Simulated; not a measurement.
trans-[Co(NCS)2(acac)2]- (C12H14CoN2O4S2⁻) was relaxed with PBE-D4 (def2-SVP) in these states: charge -1 quintet, charge -1 singlet, charge -1 triplet, neutral doublet. The geometries follow in no particular order.

A:

```xyz
35

Co   -0.0044   -0.0028    0.0006
N     0.6292    1.6532    0.7138
C     1.0689    2.6749    1.1476
S     1.6604    4.0681    1.7412
N    -0.6360   -1.6610   -0.7085
C    -1.0581   -2.6903   -1.1418
S    -1.6283   -4.0928   -1.7343
O    -0.5811    0.9759   -1.7681
C    -1.7322    1.4767   -1.8977
C    -2.0079    2.1613   -3.2303
C    -2.7696    1.4568   -0.9225
C    -2.6789    0.8688    0.3543
C    -3.8795    0.9248    1.2824
O    -1.6765    0.2618    0.8671
H    -3.0310    2.5765   -3.3066
H    -1.2691    2.9759   -3.3758
H    -1.8445    1.4321   -4.0499
H    -3.7227    1.9368   -1.1837
H    -4.7384    1.4569    0.8327
H    -3.5881    1.4267    2.2276
H    -4.1835   -0.1085    1.5474
O     0.5781   -0.9825    1.7686
C     1.7320   -1.4767    1.8980
C     2.0143   -2.1552    3.2324
C     2.7686   -1.4507    0.9220
C     2.6723   -0.8657   -0.3556
C     3.8695   -0.9216   -1.2878
O     1.6663   -0.2647   -0.8681
H     3.0363   -2.5739    3.3039
H     1.8600   -1.4208    4.0493
H     1.2733   -2.9659    3.3879
H     3.7248   -1.9252    1.1819
H     4.7380   -1.4320   -0.8316
H     4.1562    0.1104   -1.5752
H     3.5815   -1.4472   -2.2212
```

B:

```xyz
35

Co   -0.005   -0.001    0.001
N    -1.688    0.843    0.575
C    -2.695    1.363    0.959
S    -4.061    2.067    1.476
N     1.678   -0.844   -0.569
C     2.694   -1.355   -0.940
S     4.072   -2.048   -1.442
O    -0.330    0.641   -1.938
C    -0.976    0.007   -2.826
C    -1.086    0.713   -4.170
C    -1.587   -1.266   -2.680
C    -1.576   -2.054   -1.499
C    -2.282   -3.403   -1.523
O    -1.026   -1.755   -0.397
H    -1.633    0.124   -4.931
H    -1.596    1.688   -4.025
H    -0.067    0.941   -4.544
H    -2.111   -1.677   -3.555
H    -2.764   -3.628   -2.494
H    -3.047   -3.424   -0.719
H    -1.548   -4.200   -1.284
O     0.321   -0.640    1.942
C     0.971   -0.005    2.826
C     1.077   -0.707    4.174
C     1.588    1.263    2.675
C     1.574    2.051    1.494
C     2.294    3.393    1.510
O     1.016    1.755    0.395
H     1.646   -0.126    4.925
H     0.056   -0.905    4.559
H     1.561   -1.695    4.030
H     2.118    1.673    3.547
H     2.756    3.630    2.487
H     1.575    4.192    1.239
H     3.078    3.390    0.724
```

C:

```xyz
35

Co    0.0018    0.0018    0.0024
N     1.5276    1.0098    0.2132
C     2.5148    1.6737    0.2986
S     3.8531    2.5709    0.4253
N    -1.5232   -1.0068   -0.2108
C    -2.5063   -1.6737   -0.3175
S    -3.8399   -2.5743   -0.4690
O    -1.0398    1.4205    0.7402
C    -1.2845    1.5377    1.9902
C    -2.1241    2.7449    2.3377
C    -0.8459    0.6638    3.0070
C    -0.0606   -0.4863    2.7814
C     0.3531   -1.3617    3.9414
O     0.3636   -0.8967    1.6467
H    -2.3347    2.8098    3.4201
H    -1.5974    3.6630    2.0074
H    -3.0783    2.7011    1.7753
H    -1.1360    0.8922    4.0399
H    -0.0184   -0.9774    4.9081
H     1.4590   -1.4325    3.9699
H    -0.0313   -2.3889    3.7787
O     1.0437   -1.4168   -0.7353
C     1.2859   -1.5356   -1.9857
C     2.1292   -2.7404   -2.3326
C     0.8430   -0.6645   -3.0030
C     0.0584    0.4860   -2.7773
C    -0.3633    1.3563   -3.9383
O    -0.3605    0.8999   -1.6419
H     2.3202   -2.8181   -3.4178
H     3.0939   -2.6797   -1.7897
H     1.6179   -3.6583   -1.9790
H     1.1299   -0.8950   -4.0364
H     0.0305    0.9869   -4.9019
H    -0.0109    2.3930   -3.7654
H    -1.4705    1.3954   -3.9816
```

D:

| atom | x (Å) | y (Å) | z (Å) |
| --- | --- | --- | --- |
| Co1 | -0.001 | 0.002 | -0.003 |
| N2 | 0.150 | 1.594 | -0.990 |
| C3 | 0.289 | 2.621 | -1.579 |
| S4 | 0.469 | 4.020 | -2.393 |
| N5 | -0.151 | -1.590 | 0.983 |
| C6 | -0.280 | -2.608 | 1.589 |
| S7 | -0.447 | -3.998 | 2.422 |
| O8 | 0.733 | -0.975 | -1.469 |
| C9 | 0.032 | -1.479 | -2.405 |
| C10 | 0.843 | -2.199 | -3.464 |
| C11 | -1.373 | -1.415 | -2.523 |
| C12 | -2.207 | -0.764 | -1.587 |
| C13 | -3.708 | -0.756 | -1.795 |
| O14 | -1.827 | -0.156 | -0.535 |
| H15 | 0.209 | -2.643 | -4.253 |
| H16 | 1.557 | -1.485 | -3.923 |
| H17 | 1.446 | -2.995 | -2.982 |
| H18 | -1.844 | -1.899 | -3.388 |
| H19 | -4.010 | -1.281 | -2.721 |
| H20 | -4.065 | 0.294 | -1.833 |
| H21 | -4.199 | -1.234 | -0.923 |
| O22 | -0.734 | 0.979 | 1.462 |
| C23 | -0.033 | 1.479 | 2.401 |
| C24 | -0.844 | 2.207 | 3.455 |
| C25 | 1.371 | 1.411 | 2.521 |
| C26 | 2.205 | 0.763 | 1.584 |
| C27 | 3.705 | 0.740 | 1.801 |
| O28 | 1.825 | 0.160 | 0.529 |
| H29 | -0.212 | 2.630 | 4.258 |
| H30 | -1.422 | 3.021 | 2.973 |
| H31 | -1.581 | 1.504 | 3.896 |
| H32 | 1.842 | 1.891 | 3.389 |
| H33 | 4.009 | 1.289 | 2.712 |
| H34 | 4.207 | 1.184 | 0.917 |
| H35 | 4.047 | -0.312 | 1.874 |

Judge from the bond lengths which geometry belongs to which state (an estimate).

A is the charge -1 triplet (Co1–O22 2.104 Å, Co1–O8 2.102 Å, Co1–O28 1.901 Å); B is the charge -1 quintet (Co1–O22 2.069 Å, Co1–O8 2.068 Å, Co1–O28 2.069 Å); C is the neutral doublet (Co1–O22 1.908 Å, Co1–O8 1.908 Å, Co1–O28 1.908 Å); D is the charge -1 singlet (Co1–O22 1.908 Å, Co1–O8 1.909 Å, Co1–O28 1.908 Å).

At PBE-D4/def2-SVP the gap within one spin of the relaxed charge 0 doublet nearly closes, so an electron or hole may be smeared out by delocalisation error. The restricted singlet is unstable towards broken spin symmetry in Hartree–Fock (as tested in another run); at PBE-D4/def2-SVP this wasn't settled. At PBE0-D4/def2-TZVP a singlet lies 0.66 eV below the charge -1 triplet. At PBE0-D4/def2-TZVP a singlet lies 0.53 eV below the charge -1 quintet. The name describes the singlet; other states may take another shape.

Cost: 4 timed runs behind this (PBE-D4/def2-SVP relaxation; inputs of 35 atoms) took 19 to 75 s of wall time each, on one NVIDIA H100 GPU, with 2 threads of AMD EPYC 7R13. Launch command: `dft run in.yaml --threads 2 --pin off --events-out ev --progress --plain --max-ram 22528MiB --backend cuda --devices 0, --max-vram 18GiB`. The hosts and some GPUs were shared, and the program was a development build.
